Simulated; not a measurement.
The numbers below are computed, except where a source is named.
Kinetic energies: the exact non-interacting value of the Kohn-Sham orbitals and orbital-free approximations, in hartree. Species: Nb29+ [Ne] 3s2; Re [Xe] 4f14 5d5 6s2; Pt37+ [Kr] 4d5. Level of theory: non-relativistic Kohn-Sham, exchange-only B88, spin-polarised, spherical densities, point nucleus (a radial shooting solver on a logarithmic mesh with Libxc functionals). Every spin shell is full or empty, so the densities are truly spherical. Functionals are evaluated on that one density, not self-consistently.

| functional | Nb29+ | Re | Pt37+ |
|---|---|---|---|
| exact | 3136.99 | 15785.0 | 16527.4 |
| Thomas-Fermi | 2929.5 | 15035 | 15705 |
| von Weizsacker | 1717.7 | 5714.8 | 6260.4 |
| TF + vW/9 | 3120.4 | 15670 | 16400 |
| TF + vW/5 | 3273.1 | 16178 | 16957 |
| LC94 | 3142.6 | 15783 | 16518 |
| Perdew 92 | 3120.8 | 15672 | 16402 |
| Thakkar | 3131.8 | 15660 | 16396 |
| PG1 | 3821.2 | 17789 | 18748 |

Time and hardware: 3 timed runs behind this took 0.09 to 0.26 s of wall time each, on one thread (processor not recorded).
